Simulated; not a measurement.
Species: Mc I. Configuration: [Rn] 5f14 6d9 7s2 7p4 (a chosen configuration; the ground configuration is not known).

Method: Dirac Kohn-Sham, PBE, spin-unpolarised, spherical densities, point nucleus; open shells fill j = l - 1/2 first; computed with a radial shooting solver on a logarithmic mesh with Libxc functionals.

Energy parts (hartree):
| part | energy |
|---|---|
| total | -51222.6835 |
| kinetic | 78337.7413 |
| electron-nucleus | -146796.7836 |
| Hartree | 17984.2986 |
| exchange-correlation | -747.9399 |

Orbitals (lengths in bohr, moments of r in powers of bohr; <r^-3> diverges for s and p1/2; r(max) is where P^2 peaks):
1s1/2: occ. 2; eigenvalue (hartree) -7651.371; <1/r> 209.4; r(max) 0.004770
2s1/2: occ. 2; eigenvalue (hartree) -1577.300; <1/r> 56.59; r(max) 0.03245
2p1/2: occ. 2; eigenvalue (hartree) -1527.180; <1/r> 56.01; r(max) 0.02079
2p3/2: occ. 4; eigenvalue (hartree) -1058.270; <1/r> 29.68; <r^-3> 82180; r(max) 0.03350
3s1/2: occ. 2; eigenvalue (hartree) -425.0469; <1/r> 19.40; r(max) 0.09428
3p1/2: occ. 2; eigenvalue (hartree) -403.2951; <1/r> 19.15; r(max) 0.08580
3p3/2: occ. 4; eigenvalue (hartree) -289.2229; <1/r> 12.14; <r^-3> 22640; r(max) 0.1103
3d3/2: occ. 4; eigenvalue (hartree) -259.9105; <1/r> 12.04; <r^-3> 4110; r(max) 0.08317
3d5/2: occ. 6; eigenvalue (hartree) -241.3396; <1/r> 11.09; <r^-3> 2665; r(max) 0.08900
4s1/2: occ. 2; eigenvalue (hartree) -123.2577; <1/r> 8.134; r(max) 0.2094
4p1/2: occ. 2; eigenvalue (hartree) -113.0760; <1/r> 7.963; r(max) 0.2043
4p3/2: occ. 4; eigenvalue (hartree) -80.27738; <1/r> 5.595; <r^-3> 6726; r(max) 0.2489
4d3/2: occ. 4; eigenvalue (hartree) -65.93102; <1/r> 5.427; <r^-3> 1201; r(max) 0.2349
4d5/2: occ. 6; eigenvalue (hartree) -60.85928; <1/r> 5.089; <r^-3> 748.8; r(max) 0.2460
4f5/2: occ. 6; eigenvalue (hartree) -42.07247; <1/r> 4.879; <r^-3> 205.5; r(max) 0.2003
4f7/2: occ. 8; eigenvalue (hartree) -40.56725; <1/r> 4.754; <r^-3> 185.0; r(max) 0.2049
5s1/2: occ. 2; eigenvalue (hartree) -33.06877; <1/r> 3.734; r(max) 0.4162
5p1/2: occ. 2; eigenvalue (hartree) -28.57261; <1/r> 3.597; r(max) 0.4204
5p3/2: occ. 4; eigenvalue (hartree) -19.00224; <1/r> 2.685; <r^-3> 1957; r(max) 0.5032
5d3/2: occ. 4; eigenvalue (hartree) -12.88955; <1/r> 2.486; <r^-3> 318.6; r(max) 0.5177
5d5/2: occ. 6; eigenvalue (hartree) -11.57743; <1/r> 2.346; <r^-3> 194.5; r(max) 0.5401
5f5/2: occ. 6; eigenvalue (hartree) -4.30290; <1/r> 1.996; <r^-3> 41.09; r(max) 0.5729
5f7/2: occ. 8; eigenvalue (hartree) -4.01159; <1/r> 1.944; <r^-3> 36.37; r(max) 0.5848
6s1/2: occ. 2; eigenvalue (hartree) -6.61311; <1/r> 1.678; r(max) 0.8151
6p1/2: occ. 2; eigenvalue (hartree) -4.95632; <1/r> 1.556; r(max) 0.8537
6p3/2: occ. 4; eigenvalue (hartree) -2.81158; <1/r> 1.168; <r^-3> 411.8; r(max) 1.044
6d3/2: occ. 4; eigenvalue (hartree) -0.96397; <1/r> 0.9288; <r^-3> 46.97; r(max) 1.212
6d5/2: occ. 5; eigenvalue (hartree) -0.77753; <1/r> 0.8634; <r^-3> 26.96; r(max) 1.282
7s1/2: occ. 2; eigenvalue (hartree) -0.72278; <1/r> 0.6504; r(max) 1.785
7p1/2: occ. 2; eigenvalue (hartree) -0.34394; <1/r> 0.5331; r(max) 2.048
7p3/2: occ. 2; eigenvalue (hartree) -0.13148; <1/r> 0.3605; <r^-3> 32.28; r(max) 2.802

The highest occupied level is 7p3/2 at -3.578 eV. The density falls to 0.001 e/bohr^3 at r = 4.88 bohr. Summed over all electrons, <r^2> = 97.23 bohr^2, which gives a Langevin (diamagnetic) susceptibility term of -77 x 10^-6 cm^3/mol.

Timing: the calculation behind this took 0.29 s of wall time on one thread (processor not recorded).
